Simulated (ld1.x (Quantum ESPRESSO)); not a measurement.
Cutoff test, molybdenum, TM

Mo (Z = 42), norm-conserving Troullier–Martins (Kleinman–Bylander form), made with ld1.x (Quantum ESPRESSO) 7.5 (LDA (PZ), fully relativistic). Core [Kr], reference 4d5 5s1 5p0. Waves: 5s (bound): rc 2.55 bohr; 4d (bound): rc 2.55 bohr; 5p (bound, empty): rc 3.70 bohr. Local part: the p channel. Core correction: none.

Open shells are filled in proportion to 2j + 1 (rel_dist='average').

The pseudo-atom Hamiltonian at the reference potential is diagonalised in spherical Bessel functions j_l(qr) that vanish at 20 bohr, with q² up to the cutoff. All-electron valence levels (Ry): 5s -0.3182, 4d3/2 -0.2984, 4d5/2 -0.2834, 5p1/2 -0.0910, 5p3/2 -0.0832.

**Question.** How do the lowest levels (Ry) of each channel move with the cutoff, and are there ghosts?

**Answer.**

```json
{"cutoff (Ry)": "8", "s #1": "-0.3157", "s #2": "0.0090", "d3/2 #1": "0.0414", "d5/2 #1": "0.0410", "d5/2 #2": "0.1053", "p1/2 #1": "-0.0856", "p3/2 #1": "-0.0856", "f #1": "0.1074", "f #2": "0.2276", "Σ f·Δε (mRy)": "1655.3"}
{"cutoff (Ry)": "10", "s #1": "-0.3167", "s #2": "0.0089", "d3/2 #1": "0.0242", "d5/2 #1": "0.0232", "d5/2 #2": "0.0841", "p1/2 #1": "-0.0856", "p3/2 #1": "-0.0856", "f #1": "0.1074", "f #2": "0.2276", "Σ f·Δε (mRy)": "1566.4"}
{"cutoff (Ry)": "12", "s #1": "-0.3176", "s #2": "0.0088", "d3/2 #1": "-0.0408", "d5/2 #1": "-0.0406", "d5/2 #2": "0.0666", "p1/2 #1": "-0.0856", "p3/2 #1": "-0.0856", "f #1": "0.1074", "f #2": "0.2276", "Σ f·Δε (mRy)": "1244.0"}
{"cutoff (Ry)": "15", "s #1": "-0.3180", "s #2": "0.0088", "d3/2 #1": "-0.1346", "d5/2 #1": "-0.1301", "d5/2 #2": "0.0611", "p1/2 #1": "-0.0857", "p3/2 #1": "-0.0857", "f #1": "0.1074", "f #2": "0.2276", "Σ f·Δε (mRy)": "787.8"}
{"cutoff (Ry)": "18", "s #1": "-0.3180", "s #2": "0.0088", "d3/2 #1": "-0.2382", "d5/2 #1": "-0.2277", "d5/2 #2": "0.0587", "p1/2 #1": "-0.0857", "p3/2 #1": "-0.0857", "f #1": "0.1074", "f #2": "0.2276", "Σ f·Δε (mRy)": "287.6"}
{"cutoff (Ry)": "21", "s #1": "-0.3181", "s #2": "0.0088", "d3/2 #1": "-0.2732", "d5/2 #1": "-0.2602", "d5/2 #2": "0.0582", "p1/2 #1": "-0.0857", "p3/2 #1": "-0.0857", "f #1": "0.1074", "f #2": "0.2276", "Σ f·Δε (mRy)": "120.0"}
{"cutoff (Ry)": "25", "s #1": "-0.3181", "s #2": "0.0088", "d3/2 #1": "-0.2896", "d5/2 #1": "-0.2754", "d5/2 #2": "0.0580", "p1/2 #1": "-0.0857", "p3/2 #1": "-0.0857", "f #1": "0.1074", "f #2": "0.2276", "Σ f·Δε (mRy)": "41.7"}
{"cutoff (Ry)": "30", "s #1": "-0.3182", "s #2": "0.0088", "d3/2 #1": "-0.2973", "d5/2 #1": "-0.2823", "d5/2 #2": "0.0579", "p1/2 #1": "-0.0857", "p3/2 #1": "-0.0857", "f #1": "0.1074", "f #2": "0.2276", "Σ f·Δε (mRy)": "5.5"}
{"cutoff (Ry)": "35", "s #1": "-0.3182", "s #2": "0.0088", "d3/2 #1": "-0.2983", "d5/2 #1": "-0.2833", "d5/2 #2": "0.0578", "p1/2 #1": "-0.0857", "p3/2 #1": "-0.0857", "f #1": "0.1074", "f #2": "0.2276", "Σ f·Δε (mRy)": "0.6"}
{"cutoff (Ry)": "40", "s #1": "-0.3182", "s #2": "0.0088", "d3/2 #1": "-0.2984", "d5/2 #1": "-0.2833", "d5/2 #2": "0.0578", "p1/2 #1": "-0.0857", "p3/2 #1": "-0.0857", "f #1": "0.1074", "f #2": "0.2276", "Σ f·Δε (mRy)": "0.4"}
{"cutoff (Ry)": "45", "s #1": "-0.3182", "s #2": "0.0088", "d3/2 #1": "-0.2984", "d5/2 #1": "-0.2833", "d5/2 #2": "0.0578", "p1/2 #1": "-0.0857", "p3/2 #1": "-0.0857", "f #1": "0.1074", "f #2": "0.2276", "Σ f·Δε (mRy)": "0.3"}
{"cutoff (Ry)": "400", "s #1": "-0.3182", "s #2": "0.0088", "d3/2 #1": "-0.2984", "d5/2 #1": "-0.2834", "d5/2 #2": "0.0578", "p1/2 #1": "-0.0857", "p3/2 #1": "-0.0857", "f #1": "0.1074", "f #2": "0.2276", "Σ f·Δε (mRy)": "0.0"}
```

Result: no extra level below or beside the all-electron valence levels (s, d3/2, d5/2, p1/2, p3/2, f tested); 10 mRy is reached at 30 Ry and 1 mRy at 35 Ry.

Its largest configuration-test error is -332 meV.

Timing: the run behind this took 1.7 s of wall time on one thread (processor not recorded).
